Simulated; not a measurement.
The cluster Nb₃C₃, 6 atoms. Hardware: 4 threads of Arm Neoverse V2 on a shared host.

In the def2 sets Nb takes a core potential; there is no spin–orbit coupling. Correlated methods freeze 3 core orbitals; core or outer-core shells of Nb are correlated, in sets that lack core-valence functions.

How many basis functions does each of these runs have, and roughly what does it cost? PBE0-D4/def2-SVP, charge 0 doublet, energy, from earlier orbitals; PBE-D4/def2-SVP, charge 0 doublet, energy, from earlier orbitals; PBE-D4/def2-TZVP, charge 0 doublet, energy and forces, from earlier orbitals; r2SCAN-D4/def2-TZVP, charge 0 doublet, energy, from earlier orbitals; LDA (SPW92)/def2-TZVP, charge 0 doublet, energy, from earlier orbitals; ωB97X-V/def2-TZVP, charge 0 doublet, energy, from earlier orbitals; PBE0-D4/def2-SVP, charge 0 doublet, relaxation, 8 steps; HF/STO-3G, charge 0 doublet, energy; MP2/def2-TZVP, charge 0 doublet, energy, from earlier orbitals; CCSD(T)/def2-SVP, charge 0 doublet, energy, from earlier orbitals; PBE-D4/def2-SVP, charge 0 doublet, energy with a search over starts; B97M-V/def2-TZVP, charge 0 doublet, energy, from earlier orbitals.

Other jobs shared the machine, so times can vary by a factor of up to 3. A dash marks memory too small to be measured apart from the calling script's.

| run | functions | fitting or Cholesky vectors | wall time | peak host memory (GiB) |
| --- | --- | --- | --- | --- |
| LDA (SPW92)/def2-TZVP, charge 0 doublet, energy, from earlier orbitals | 213 | 1494 | 4 s | – |
| PBE-D4/def2-SVP, charge 0 doublet, energy, from earlier orbitals | 135 | 1305 | 5.5 s | – |
| PBE-D4/def2-TZVP, charge 0 doublet, energy and forces, from earlier orbitals | 213 | 1494 | 8.5 s | – |
| MP2/def2-TZVP, charge 0 doublet, energy, from earlier orbitals | 213 | 1675 | 10 s | 0.75 |
| HF/STO-3G, charge 0 doublet, energy | 96 | 1229 | 11 s | 0.56 |
| PBE0-D4/def2-SVP, charge 0 doublet, energy, from earlier orbitals | 135 | 1440 | 15 s | 0.75 |
| PBE-D4/def2-SVP, charge 0 doublet, energy with a search over starts | 135 | 1305 | 20 s | – |
| B97M-V/def2-TZVP, charge 0 doublet, energy, from earlier orbitals | 213 | 1494 | 30 s | 0.8 |
| r2SCAN-D4/def2-TZVP, charge 0 doublet, energy, from earlier orbitals | 213 | 1494 | 44 s | 0.87 |
| PBE0-D4/def2-SVP, charge 0 doublet, relaxation, 8 steps | 135 | 1553 | 45 s | – |
| ωB97X-V/def2-TZVP, charge 0 doublet, energy, from earlier orbitals | 213 | 1566 | 95 s | 1.7 |
| CCSD(T)/def2-SVP, charge 0 doublet, energy, from earlier orbitals | 135 | 1416 | 5.4 min | 3.6 |
